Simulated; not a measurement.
Values are calculated unless marked as measured or tabulated.
Species: neutral neptunium. Configuration: [Rn] 5f3 6d2 7s2 (not the ground configuration). Level of theory: scalar-relativistic Kohn-Sham, r2SCAN, spin-polarised, spherical densities, finite nucleus; open shells are filled with parallel spins first (spin-orbit coupling, left out, can overturn this in heavy ions); meta-GGA in the generalised Kohn-Sham scheme; Fermi nuclear charge, rms radius 5.7436 fm (a radial shooting solver on a logarithmic mesh with Libxc functionals).

Local quantities along the radius. ELF = 1/(1 + alpha^2) is the electron localisation function; alpha = (tau - tau_W)/tau_unif compares the Pauli kinetic energy density with that of the uniform gas (summed over spins); -r V(r) is the screened charge that the Kohn-Sham potential of spin up presents (atomic units); 4 pi r^2 rho is in e/bohr. tau is taken from the large components.

r (bohr)	ELF	alpha	-r V(r)	4 pi r^2 rho
0.000631	1.000	0.01758	92.66	12.65
0.000869	1.000	0.01968	92.50	19.43
0.001197	0.999	0.02283	92.28	29.31
0.001661	0.999	0.02783	91.97	43.52
0.002288	0.999	0.03583	91.55	61.88
0.00315	0.998	0.04978	90.99	84.09
0.004339	0.994	0.07637	90.24	107.5
0.005975	0.983	0.1327	89.23	126.7
0.008294	0.931	0.2714	87.89	134.9
0.01142	0.730	0.6080	86.12	128.9
0.01573	0.406	1.210	83.75	118.9
0.02166	0.362	1.327	80.93	126.3
0.02983	0.613	0.7943	77.43	159.3
0.04141	0.744	0.5868	72.91	183.5
0.05703	0.533	0.9354	67.50	161.9
0.07853	0.361	1.331	61.14	146.3
0.1082	0.651	0.7322	54.32	174.6
0.1489	0.608	0.8028	46.53	150.5
0.2068	0.313	1.481	37.99	108.1
0.2847	0.682	0.6822	30.31	128.1
0.3921	0.581	0.8498	22.89	86.93
0.54	0.328	1.430	16.69	44.55
0.7436	0.650	0.7336	11.92	36.53
1.024	0.421	1.172	7.871	19.96
1.422	0.484	1.032	5.042	11.30
1.958	0.537	0.9277	3.162	6.098
2.696	0.288	1.571	1.934	2.463
3.713	0.397	1.233	1.250	1.138
5.113	0.507	0.9856	0.7309	0.4210
7.098	0.244	1.761	0.1257	0.06967
9.775	0.017	7.704	0.1886	0.004231

On this mesh the ELF has minima near r = 0.018, 0.079, 0.21, 0.54, 1.2, 2.7 bohr, which separate the shells, and maxima near 0.041 (0.74), 0.13 (0.71), 0.33 (0.71), 0.74 (0.65), 1.7 (0.58), 5.1 (0.51).

Time and hardware: the calculation behind this took 0.39 s of wall time on one thread (processor not recorded).
